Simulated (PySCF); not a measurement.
Job file and geometry (Å, from PBE0-D3(BJ)/def2-SVP) of an NMR shielding run on SMILES [H][Si](C)(C)I, C$_{2}$H$_{7}$ISi, GIAO PBE0/pcSseg-1 I:def2-TZVP NMR shielding, core potentials past Kr, else non-relativistic, gas phase (PySCF); density fitting, a coarse starting grid and PySCF grid level 2 are the driver's defaults:

```
{"job": {"kind": "nmr", "xc": "PBE0", "basis": {"default": "pcSseg-1", "I": "def2-TZVP"}}, "charge": 0, "multiplicity": 1}
Si    -0.243078    -0.413157     0.462550
H     -0.281073    -0.473654     1.953610
C      1.518536    -0.483648    -0.161744
H      2.015628    -1.409954     0.161108
H      2.090644     0.373747     0.228621
H      1.539656    -0.445637    -1.261527
C     -1.164492     1.088126    -0.166758
H     -2.203174     1.094471     0.194475
H     -1.180894     1.097307    -1.267167
H     -0.667454     2.007667     0.182994
I     -1.424278    -2.435258    -0.326171
```

**Question.** Write the output of this run.

**Answer.** 
```
coarse grid: 42104 points
cycle   1  E = -665.3993142822  dE = -4.021e+01  |g| = 3.441e+00  |ddm| = 1.928e+01
cycle   2  E = -661.1718197890  dE =  4.227e+00  |g| = 4.257e+00  |ddm| = 1.886e+01
cycle   3  E = -666.8911219749  dE = -5.719e+00  |g| = 1.154e+00  |ddm| = 1.754e+01
cycle   4  E = -667.3891857670  dE = -4.981e-01  |g| = 5.339e-01  |ddm| = 2.325e+00
cycle   5  E = -667.4481489565  dE = -5.896e-02  |g| = 1.979e-01  |ddm| = 5.001e-01
cycle   6  E = -667.4593822339  dE = -1.123e-02  |g| = 3.188e-02  |ddm| = 2.789e-01
cycle   7  E = -667.4596510178  dE = -2.688e-04  |g| = 1.753e-02  |ddm| = 6.367e-02
cycle   8  E = -667.4597061508  dE = -5.513e-05  |g| = 4.489e-03  |ddm| = 1.702e-02
cycle   9  E = -667.4597101002  dE = -3.949e-06  |g| = 7.964e-04  |ddm| = 4.883e-03
final grid: 85992 points
cycle  10  E = -667.4596925284  dE = -8.693e-08  |g| = 8.669e-04  |ddm| = 1.624e-03
cycle  11  E = -667.4596924633  dE =  6.511e-08  |g| = 1.071e-03  |ddm| = 1.568e-03
cycle  12  E = -667.4596926694  dE = -2.061e-07  |g| = 8.751e-05  |ddm| = 8.371e-04
cycle  13  E = -667.4596926708  dE = -1.379e-09  |g| = 1.525e-05  |ddm| = 9.132e-05
cycle  14  E = -667.4596926709  dE = -3.934e-11  |g| = 3.762e-06  |ddm| = 1.446e-05
converged SCF energy = -667.4596926709

GIAO shielding tensors (ppm)
atom      isotropic    diamagn.    paramagn.     s11        s22        s33       span
  0 Si     334.207     878.084    -543.876    277.477    360.722    364.423     86.946
  1 H       25.950      27.855      -1.904     21.693     24.092     32.067     10.374
  2 C      179.346     254.668     -75.322    169.161    177.032    191.844     22.684
  3 H       30.558      29.112       1.446     25.388     29.393     36.892     11.504
  4 H       30.834      30.317       0.517     25.907     27.479     39.115     13.208
  5 H       30.684      30.565       0.119     26.656     29.286     36.111      9.454
  6 C      179.373     254.674     -75.301    169.602    176.705    191.812     22.211
  7 H       30.548      29.097       1.450     25.465     29.205     36.973     11.508
  8 H       30.691      30.522       0.169     26.575     29.429     36.068      9.492
  9 H       30.839      30.371       0.468     25.882     27.547     39.088     13.206
 10 I          nan         nan         nan        nan        nan        nan        nan
```

**Question.** Turn these shieldings into chemical shifts. Referencing at the same level of theory: $^{29}$Si (σ = 351.99 ppm), $^{1}$H (σ = 31.27 ppm), $^{13}$C (σ = 184.41 ppm) vs TMS.

**Answer.** Averaging equivalent atoms: Si 0: 17.8; H 1: 5.32; H 3/4/5/7/8/9: 0.57; C 2/6: 5.0 ppm. No reference was computed at this level for I. 

I is described by an effective core potential, so it has no shielding of its own here; spin–orbit effects on the atoms bonded to it, which can be large, are absent, and the values of these neighbours are rough.

Size and cost of the density-fitted run: 143 basis functions, 15 s wall time on 1 thread of an x86-64 server CPU, shared host.
